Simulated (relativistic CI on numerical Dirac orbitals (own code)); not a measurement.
Radial Dirac CI calculation of Lr38+.

Command:

```sh
python run_levels.py task.json out
```

Input:

```
atom Lr  Z=103  charge=38  electrons=65
nucleus A=266  rms_radius_fm=5.9465
hamiltonian dirac-coulomb  breit=on  qed=on  c_scale=1
orbitals kli  potential=per-configuration
slater_scale 1
correlation none
mixing on
grid step=0.0125 r_max=15.6
scf mixing=0.4 start=green max_iterations=150 tolerance=2e-08 node_fill=0.05
configurations
  [Kr] 4d10 4f14 5s2 5p3
end
```

Output:

```
SCF 1: [Kr] 4d10 4f14 5s2 5p3
 iter      energy (Ha)   residual   last orbital (Ha)
    1    -36385.031928   9.71e+00    -86.24913
    2    -36843.381020   5.02e+00    -68.07907
    3    -36992.056889   5.52e-01    -52.28620
    4    -36994.800594   4.01e-01    -52.64615
    5    -36995.654028   2.77e-02    -51.45495
    6    -36995.654868   4.06e-03    -51.40706
    7    -36995.655920   7.54e-04    -51.40245
    8    -36995.656048   1.88e-05    -51.40369
    9    -36995.656053   9.87e-06    -51.40373
   10    -36995.656052   1.01e-08    -51.40371
orbital energies (Ha): 4p3/2 -99.6077  4d3/2 -88.0901  4d5/2 -85.1097  4f5/2 -70.0649  4f7/2 -69.1986  5s -60.3143  5p1/2 -57.0091  5p3/2 -51.4037
configuration averages (Ha): Dirac-Coulomb, Breit, QED
  5p3                         -36995.656052   56.855137   41.191256
levels: no., configuration, term, J, E (cm-1), weight
   1 5p3                    2P*  3/2              0.0  0.48
   2 5p3                    4S*  3/2        1171211.2  0.55
   3 5p3                    2D*  5/2        1206606.4  1.00
   4 5p3                    2P*  1/2        1252547.4  1.00
   5 5p3                    2P*  3/2        2432929.0  0.51
lowest total energy -36903.114018 Ha
end: converged
```

Against the reference input this run has: end of the grid at 15.6 bohr. The reference run ends at -36903.114018 Ha with Breit and QED terms. The change (end of the grid at 15.6 bohr) leaves the energy and the levels as they were.
